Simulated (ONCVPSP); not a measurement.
How hard is this H ONCV potential?

- Element: H
- Generator: ONCVPSP 4.0.1
- Type: optimised norm-conserving Vanderbilt (ONCV)
- Functional: LDA (Perdew-Wang 92)
- Relativity: scalar-relativistic
- Frozen core: none
- Valence charge: 1
- Reference configuration: 1s1
- Partial waves: 1s: rc 1.35 bohr, ncon 4, nbas 7, qcut 4.9 1/bohr, 2 projectors, debl 3.5 Ha; p scattering state at 0.16 Ha: rc 1.20 bohr, ncon 3, nbas 7, qcut 7.5 1/bohr, 2 projectors, debl 2.2 Ha
- Local potential: polynomial inside 0.80 bohr (lpopt 5, dvloc0 2 Ha)
- Core correction: none

Q: For each optimised wave give the share of its norm inside rc, the residual kinetic energy above qcut (Ha) and the cutoffs (Ha) for errors of 10, 1, 0.1 and 0.01 mHa per electron.

A:

```
         wave  norm inside rc  residual KE  10 mHa  1 mHa  0.1 mHa  0.01 mHa
           1s           0.448      6.9e-04     6.1   11.1     47.1      65.4
s projector 2           0.140      5.3e-03    10.0   19.0     69.2      89.7
p projector 1           0.017      4.4e-08     0.9    2.6      6.8      13.4
p projector 2           0.181      1.8e-06     6.0   11.5     19.3      24.4
```

The occupied waves need 11 Ha and 47 Ha for 1 and 0.1 mHa.

The ONCVPSP run behind this needed 1.2 s on one thread (processor not recorded).
